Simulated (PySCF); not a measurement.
Nonlinear optical response: `COc1ccc(C(C)=O)cc1`, C$_{9}$H$_{10}$O$_{2}$

Geometry:
| atom | x (Å) | y (Å) | z (Å) |
| --- | --- | --- | --- |
| C1 | 3.442 | -0.043 | 0.096 |
| O2 | 2.336 | -0.874 | -0.133 |
| C3 | 1.100 | -0.359 | -0.030 |
| C4 | 0.039 | -1.245 | -0.269 |
| C5 | -1.270 | -0.803 | -0.186 |
| C6 | -1.560 | 0.533 | 0.139 |
| C7 | -2.946 | 1.070 | 0.244 |
| C8 | -4.102 | 0.133 | -0.011 |
| O9 | -3.141 | 2.234 | 0.529 |
| C10 | -0.493 | 1.405 | 0.375 |
| C11 | 0.827 | 0.978 | 0.296 |
| H12 | 4.335 | -0.666 | -0.041 |
| H13 | 3.479 | 0.796 | -0.620 |
| H14 | 3.443 | 0.363 | 1.122 |
| H15 | 0.278 | -2.280 | -0.520 |
| H16 | -2.078 | -1.512 | -0.377 |
| H17 | -4.051 | -0.288 | -1.027 |
| H18 | -5.040 | 0.691 | 0.106 |
| H19 | -4.088 | -0.711 | 0.695 |
| H20 | -0.731 | 2.441 | 0.627 |
| H21 | 1.634 | 1.686 | 0.487 |

Computed with quadratic response CAM-B3LYP/def2-SVPD first hyperpolarisability, Taylor convention, gas phase in PySCF 2.14.0. Geometry: PBE0-D3(BJ)/def2-SVP.

**Question.** Give β for the processes computed.

**Answer.** In au, Taylor convention; the vector part is βᵢ = ⅓ Σⱼ (βᵢⱼⱼ + βⱼᵢⱼ + βⱼⱼᵢ); β∥ is 3/5 of the vector part along the dipole, the dipole points from − to +:
```csv
process,λ (nm),β vector norm,β∥,β HRS,depolarisation ratio
"static β(0;0,0)",∞,852.0,467.9,376.4,4.13
"second harmonic β(−2ω;ω,ω)",1907,936.9,514.5,412.3,4.18
"Pockels β(−ω;ω,0)",1907,879.0,482.7,–,–
"second harmonic β(−2ω;ω,ω)",1064,1179.5,647.4,514.6,4.32
"Pockels β(−ω;ω,0)",1064,943.4,518.1,–,–
```

**Question.** Which lowest excitations, dipole and polarisabilities go with it?

**Answer.** S1 4.10 eV (f = 0.000); S2 5.01 eV (f = 0.366); S3 5.03 eV (f = 0.013); dipole 3.29 D; isotropic α 116.6 au static, 117.1 au at 1907 nm, 118.2 au at 1064 nm, 118.7 au at 953.5 nm, 124.1 au at 532 nm.

Run time: the PySCF run behind this (21 atoms in its input) took 1.9 min of wall time on one thread of Arm Neoverse V1, with a peak memory of 1.4 GiB. The host was shared, so the time is rough.
